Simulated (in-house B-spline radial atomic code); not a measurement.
Ionisation energies along the 27-electron series, configuration [Ar] 3d9, as differences of self-consistent energies. NIST's values go from ground level to ground level; the uncertainty of those that are theory runs from under 0.1 % in few-electron ions to several per cent in heavy many-electron ones. Computed with a B-spline radial code for spherical atoms: non-relativistic Hartree-Fock, average of the configuration, point nuclei.

This level leaves out relativity, spin-orbit splitting included, which matters for heavy ions.

| ion | configuration after | ionisation energy (eV) | IE/(q+1)² (eV) | -ε less Coulomb ΔSCF (eV) | tabulated value (eV) | computed minus tabulated (eV) |
| --- | --- | --- | --- | --- | --- | --- |
| W47+ | [Ar] 3d8 | 4201.7 | 1.8237 | 3.651 | 4180 | 22 |
| Re48+ | [Ar] 3d8 | 4364.4 | 1.8177 | 3.6521 | 4335 | 29 |
| Os49+ | [Ar] 3d8 | 4530.1 | 1.8121 | 3.6531 | 4501 | 29 |
| Ir50+ | [Ar] 3d8 | 4698.9 | 1.8066 | 3.6541 | 4668 | 31 |
| Pt51+ | [Ar] 3d8 | 4870.7 | 1.8013 | 3.6551 | 4839 | 32 |
| Au52+ | [Ar] 3d8 | 5045.5 | 1.7962 | 3.6561 | 5013 | 33 |
| Hg53+ | [Ar] 3d8 | ? | ? | ? | ? | ? |
| Tl54+ | [Ar] 3d8 | ? | ? | ? | ? | ? |
| Pb55+ | [Ar] 3d8 | ? | ? | ? | ? | ? |
| Bi56+ | [Ar] 3d8 | 5775.1 | 1.7775 | 3.6598 | 5740 | 35 |
| Po57+ | [Ar] 3d8 | 5965.0 | 1.7732 | 3.6607 | 5930 | 35 |
| At58+ | [Ar] 3d8 | 6158.0 | 1.769 | 3.6616 | 6122 | 36 |

Problem. Fill in the row of Hg53+.

Solution. ionisation energy (eV): 5223.4; IE/(q+1)² (eV): 1.7913; -ε less Coulomb ΔSCF (eV): 3.6571; tabulated value (eV): 5191; computed minus tabulated (eV): 32.

Problem. Fill in the row of Tl54+.

Solution. ionisation energy (eV): 5404.2; IE/(q+1)² (eV): 1.7865; -ε less Coulomb ΔSCF (eV): 3.658; tabulated value (eV): 5371; computed minus tabulated (eV): 33.

Problem. Fill in the row of Pb55+.

Solution. ionisation energy (eV): 5588.2; IE/(q+1)² (eV): 1.7819; -ε less Coulomb ΔSCF (eV): 3.6589; tabulated value (eV): 5555; computed minus tabulated (eV): 33.

Time and hardware: 24 timed runs behind this needed 0.03 to 0.18 s of wall time each (median 0.05 s), on one thread (processor not recorded).
